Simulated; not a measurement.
Values are calculated unless marked as measured or tabulated.
Shift of the 1s eigenvalue on ionisation to the NIST ground configuration of the next ion, ion minus parent (eV) across the periodic table, neutral atoms in their NIST ground configurations, period by period with the f blocks last; some elements are not shown. Level of theory: Dirac Kohn-Sham, PBEsol, spin-unpolarised, spherical densities, finite nucleus; open shells are shared between the two j in proportion to 2j + 1; Fermi nuclear charge, rms radius of each element as measured or else 0.836 A^(1/3) + 0.57 fm (a radial shooting solver on a logarithmic mesh with Libxc functionals).

He -23.15
Li -8.47  Be -11.52  B -12.98  C -14.98  N -16.93  O -18.84  F -20.72  Ne -22.57
Mg -9.20  Al -8.48  Si -9.67  P -10.84  S -11.97  Cl -13.08  Ar -14.17
K -6.13  Ca -7.05  Sc -7.13  Ti -7.40  V -3.06  Cr -6.99  Mn -8.30  Fe -8.59  Co -3.27  Ni -3.33  Cu -8.59  Zn -9.71  Ga -8.37  Ge -9.13  As -9.89  Se -10.64  Br -11.37  Kr -12.09
Rb -5.76  Sr -6.45  Zr -6.76  Nb -6.42  Mo -6.75  Tc -7.61  Ru -7.37  Rh -7.66  Pd -11.33  Ag -8.18  Cd -8.86  In -7.54  Sn -8.08  Sb -8.64  Te -9.18  I -9.70  Xe -10.22
Cs -5.23  Ba -5.77  Lu -8.82  Hf -9.29  Ta -7.28  W -7.56  Re -7.83  Os -8.10  Ir -8.36  Pt -8.24  Au -8.51  Hg -9.11  Tl -7.39  Pb -7.81  Bi -8.26  Po -8.70  At -9.13  Rn -9.55
Fr -5.29  Ra -5.75  Lr -5.53  Rf -8.39  Db -8.79  Sg -9.19  Bh -9.58  Hs -9.96
La -3.80  Ce -3.90  Pr -5.83  Nd -5.94  Pm -6.04  Sm -6.14  Eu -6.22  Gd -6.40  Tb -6.39  Dy -6.46  Ho -6.54  Er -6.61  Tm -6.69  Yb -6.76
Ac -7.14  Th -7.53  Pa -7.24  U -7.37  Np -6.20  Pu -6.12  Am -6.26  Cm -7.75  Bk -6.51  Cf -6.61  Es -6.72  Fm -6.82  Md -6.92  No -7.01

Cost: 210 timed runs behind this took 0.03 to 5.2 s of wall time each (median 0.18 s), on one thread (processor not recorded).
